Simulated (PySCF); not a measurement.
Compound: C4H8F2Si.
Numbering: `[F:1][CH:2]([F:3])[CH2:4][C@H:5]1[CH2:6][SiH2:7]1` (hydrogens: H8 on C2; H9, H10 on C4; H11 on C5; H12, H13 on C6; H14, H15 on Si7)

Geometry (PBE0-D3(BJ)/def2-SVP, Å), atoms numbered from 1 in this order:
```xyz
15
C4H8F2Si angstrom
F      0.9215   -1.0462    1.9220
C      1.7054   -0.3888    1.0335
F      2.8382   -1.1132    0.8795
C      1.0033   -0.2510   -0.2929
C     -0.2243    0.6246   -0.2346
C     -1.2883    0.4740   -1.3350
Si    -1.8786   -0.0016    0.3674
H      1.9791    0.5839    1.4818
H      1.7365    0.1439   -1.0179
H      0.7502   -1.2719   -0.6256
H     -0.0006    1.6702    0.0180
H     -1.6482    1.3951   -1.8053
H     -1.1152   -0.3270   -2.0633
H     -2.7703    0.9212    1.1120
H     -2.0259   -1.4430    0.6803
```

Computed, not measured: TDDFT CAM-B3LYP/def2-SVPD, vertical, gas phase, core orbitals frozen in the response (PySCF).

Kohn–Sham orbitals with the atoms that hold most of them (Löwdin shares over 4%, at most four atoms; ? is withheld):

```
orbital  ε (eV)                              atoms
 HOMO-3  -11.38   Si7 29%, H15 21%, H14 13%, C6 7%
 HOMO-2  -11.31    F3 15%, F1 14%, Si7 14%, C2 14%
 HOMO-1   -9.82                                  ?
   HOMO   -8.27                                  ?
   LUMO       ?  Si7 33%, C6 15%, H14 11%, H15 10%
 LUMO+1    1.31    Si7 25%, H11 12%, C5 9%, H14 9%
 LUMO+2    1.63   Si7 34%, H15 16%, H14 11%, C5 6%
```

Problem. Which atoms hold the HOMO-1, and with what shares?

Solution. C6 (bonded to C, Si and 2 H) 30%; C5 (bonded to 2 C, Si and H) 24%; Si7 (bonded to 2 C and 2 H) 12%; C4 (bonded to 2 C and 2 H) 7%. By element: carbon 61% or more, silicon 12%.

Problem. Give the leading atoms of the HOMO.

Solution. Si7 (bonded to 2 C and 2 H) 29%; C5 (bonded to 2 C, Si and H) 26%; C6 (bonded to C, Si and 2 H) 23%; C4 (bonded to 2 C and 2 H) 6%. By element: carbon 54% or more, silicon 29%.

Problem. What is the LUMO energy, and the HOMO–LUMO gap?

Solution. ε(LUMO) = 1.02 eV; the gap is 9.29 eV (0.3415 hartree).

Problem. The HOMO–LUMO gap is 9.29 eV. Where does the response calculation put the lowest singlet, and from which orbitals?

Solution. S1 is at 6.38 eV (f = 0.049), 2.91 eV below the gap, made of HOMO→LUMO+1 (50%), HOMO→LUMO (32%), HOMO→LUMO+3 (10%). Its leading pair isn't HOMO and LUMO; the energies of that pair differ by 9.58 eV. Without the coupling terms of the response equations the lowest excitation would equal the gap.

Next come S2 at 6.47 eV (f 0.148), HOMO→LUMO (64%), HOMO→LUMO+1 (27%); S3 at 6.90 eV (f 0.016), HOMO→LUMO+3 (41%), HOMO→LUMO+2 (31%), HOMO→LUMO+6 (11%); S4 at 7.05 eV (f 0.036), HOMO→LUMO+2 (58%), HOMO→LUMO+3 (17%), HOMO→LUMO+1 (10%); S5 at 7.37 eV (f 0.0006), HOMO→LUMO+5 (43%), HOMO-1→LUMO (35%), HOMO→LUMO+6 (9%).

Löwdin shares depend on the basis, the more so with diffuse functions.

One conformer stands for the species.

The TDDFT CAM-B3LYP/def2-SVPD run behind this (15 atoms in its input) needed 2.5 min of wall time on one thread of Arm Neoverse N1, with a peak memory of 1 GiB. The host was shared with other jobs.
